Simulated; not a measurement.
Reactions of Cl$_{2}$H$_{6}$N$_{2}$OSi$_{2}$, SMILES `N[SiH](O)[Si](N)(Cl)Cl`.

Isolated molecules relaxed with PBE0-D4/def2-TZVP; ΔE leaves out vibrations. CCSD(T)/CBS adds triple-zeta CCSD(T) − MP2 to the extrapolated MP2 energy (def2 sets, frozen cores). This one scheme is used for every species. Functionals use def2-TZVPP. def2 core potentials past Kr. For Br, In, Sn outer-core shells are correlated without core-valence functions, which leaves a few kJ/mol of doubt a bond. Scalar relativity is left out up to krypton. Each species was taken in one conformer, which may not be the lowest.

```csv
reaction,CCSD/CBS(def2) (kJ/mol),r2SCAN-D4 (kJ/mol),PBE0-D4 (kJ/mol)
`N[SiH](O)[Si](N)(Cl)Cl` + `[CH3][SnH3]` → `C[Si](N)(Cl)Cl` + `N[SiH](O)[SnH3]`,-50,-50,-46
`N[SiH](O)[Si](N)(Cl)Cl` + `N[SiH](O)F` → `N[Si@H](F)O[Si@@H](N)O` + `N[SiH](Cl)Cl`,-150,-139,-126
`N[SiH](O)[Si](N)(Cl)Cl` + `N[SiH](O)O` → `N[SiH](O)[Si](N)(O)O` + `N[SiH](Cl)Cl`,7,9,9
`N[SiH](O)[Si](N)(Cl)Cl` + `[Br][InH2]` → `N[SiH2][Si](N)(Cl)Cl` + `[OH][InH][Br]`,77,83,84
`N[SiH](O)[Si](N)(Cl)Cl` + `N[SiH2]O[SiH](N)F` → `N[SiH](F)[Si](N)(Cl)Cl` + `N[SiH2]O[SiH](N)O`,0,-2,-1
`N[SiH](O)[Si](N)(Cl)Cl` → `N[Si](O)(Cl)Cl` + `N[SiH]`,144,163,165
`N[SiH](O)[Si](N)(Cl)Cl` + H–F → `N[SiH](F)[Si](N)(Cl)Cl` + H₂O,-47,-46,-43
`N[SiH](O)[Si](N)(Cl)Cl` + HCl → `N[SiH](Cl)[Si](N)(Cl)Cl` + H₂O,-10,-9,-15
`N[SiH](O)[Si](N)(Cl)Cl` + `NCN` → `NC[SiH](N)O` + `N[Si](N)(Cl)Cl`,-139,-131,-120
`N[SiH](O)[Si](N)(Cl)Cl` + CH₃OH → `CO[SiH](N)O` + `N[SiH](Cl)Cl`,-128,-119,-104
```

(1) Give the CCSD(T)/CBS values in the same order. (Estimate.)

Largest T1 diagnostic: 0.015, for `N[SiH]`.

Results:

(1) Computed: -48, -145, 8, 75, -1, 148, -45, -11, -136, -123 kJ/mol.

Wall-clock times of runs on species here (2 to 15 atoms): PBE0-D4/def2-TZVPP single point (26 runs), 0.15 to 14 s each on 2 to 4 threads, plus one NVIDIA H100 GPU for 8 of the runs; PBE0-D4/def2-TZVP vibrational analysis (15 runs), 0.8 s to 4.5 min each on 2 to 4 threads. They ran on various AMD EPYC, Arm Neoverse and Intel Xeon processors (where recorded). Some hosts and some GPUs were shared, so the times are rough. The program was a development build.
